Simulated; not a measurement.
Relaxation of a periodic cell of 33 atoms, Al$_{32}$C (host Al, host structure fcc, interstitial C), to a largest force component of 0.03 eV/Å in at most 60 steps.

All numbers below come from DFT PBE, scalar-relativistic, plane waves, PAW. Settings: PAW set soft_1, cutoff 420 eV, k mesh 3x3x3, fermi-dirac smearing 0.1 eV, no spin polarisation.

```xyz
33
Lattice="8.1000 0.0000 0.0000 0.0000 8.1000 0.0000 0.0000 0.0000 8.1000" Properties=species:S:1:pos:R:3
Al 4.050 0.000 0.000
Al 6.075 2.025 0.000
Al 6.075 0.000 2.025
Al 0.000 0.000 0.000
Al 2.025 2.025 0.000
Al 4.050 4.050 0.000
Al 6.075 6.075 0.000
Al 2.025 0.000 2.025
Al 4.050 2.025 2.025
Al 6.075 4.050 2.025
Al 4.050 0.000 4.050
Al 6.075 2.025 4.050
Al 6.075 0.000 6.075
Al 0.000 4.050 0.000
Al 2.025 6.075 0.000
Al 0.000 2.025 2.025
Al 2.025 4.050 2.025
Al 4.050 6.075 2.025
Al 0.000 0.000 4.050
Al 2.025 2.025 4.050
Al 4.050 4.050 4.050
Al 6.075 6.075 4.050
Al 2.025 0.000 6.075
Al 4.050 2.025 6.075
Al 6.075 4.050 6.075
Al 0.000 6.075 2.025
Al 0.000 4.050 4.050
Al 2.025 6.075 4.050
Al 0.000 2.025 6.075
Al 2.025 4.050 6.075
Al 4.050 6.075 6.075
Al 0.000 6.075 6.075
C 5.081 5.022 1.073
```

Where does it end, and by what steps?

It converged. Limits of this set-up: coarse k mesh, a small cell, in which the defect meets its images, a typed lattice constant that wasn't relaxed here. After 4 steps the energy has fallen by 1.463 eV; Al10 moved furthest, 0.18 Å.

```csv
step,energy less start (eV),largest force component (eV/Å),accepted
0,0.0000,3.660,yes
1,-0.9886,1.872,yes
2,-1.4406,0.324,yes
3,-1.4603,0.031,yes
4,-1.4632,0.001,yes
```

```xyz
33
Lattice="8.1000 0.0000 0.0000 0.0000 8.1000 0.0000 0.0000 0.0000 8.1000" Properties=species:S:1:pos:R:3
Al 4.024 0.024 -0.024
Al 6.102 1.999 -0.024
Al 6.102 0.024 2.053
Al 0.019 0.017 0.007
Al 2.007 2.006 0.007
Al 3.946 3.944 -0.103
Al 6.180 6.178 -0.103
Al 2.007 0.017 2.022
Al 4.025 1.999 2.053
Al 6.180 3.945 2.131
Al 4.055 0.017 4.070
Al 6.071 2.005 4.070
Al 6.071 0.017 6.058
Al 0.025 4.023 -0.024
Al 2.001 6.100 -0.024
Al 0.019 2.005 2.022
Al 2.001 4.023 2.053
Al 3.946 6.178 2.131
Al 0.014 0.012 4.065
Al 2.012 2.010 4.065
Al 4.025 4.023 4.077
Al 6.102 6.100 4.077
Al 2.012 0.012 6.064
Al 4.055 2.006 6.058
Al 6.102 4.023 6.052
Al 0.025 6.100 2.053
Al 0.019 4.053 4.070
Al 2.007 6.069 4.070
Al 0.014 2.010 6.064
Al 2.007 4.053 6.058
Al 4.024 6.100 6.052
Al 0.019 6.069 6.058
C 5.063 5.061 1.014
```

Whether the end is a true minimum wasn't checked by a vibrational analysis.

The run took 20 s on 4 threads of AMD EPYC 9R45 96-Core Processor (Zen 5), with other jobs on the host, peak memory 1.4 GiB.
